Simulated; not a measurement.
Cartesian coordinates in Å:
```
C 0.3519 -1.7310 0.8437
C -0.9632 -1.2987 0.1966
Al -1.0297 0.4904 -0.5736
O -2.4790 0.9858 -1.3019
O 0.2424 1.5961 -0.5775
C 1.5627 1.7187 -0.1524
H 0.2936 -2.7456 1.2491
H 0.6348 -1.0722 1.6692
H 1.1798 -1.7188 0.1296
H -1.2444 -2.0015 -0.5977
H -1.7836 -1.3668 0.9219
H -2.5774 1.8502 -1.6980
H 2.2185 1.9263 -1.0053
H 1.6596 2.5528 0.5516
H 1.9341 0.8143 0.3447
```

Total charge 0; spin multiplicity 1.

List the CAM-B3LYP/def2-TZVPP orbital energies in eV. (An estimate is asked.)

The program gave: Occupied: -1525.74, -521.80, -521.69, -279.88, -278.55, -278.14, -113.82, -74.55, -74.40, -74.35, -29.07, -28.34, -22.57, -20.38, -18.63, -15.37, -14.70, -13.96, -13.91, -13.74, -13.11, -11.80, -11.16, -10.96, -10.52, -10.12, -9.48, -8.96. Lowest empty: 0.86, 1.34, 1.87, 2.49, 3.22, 3.35, 3.76, 3.81.
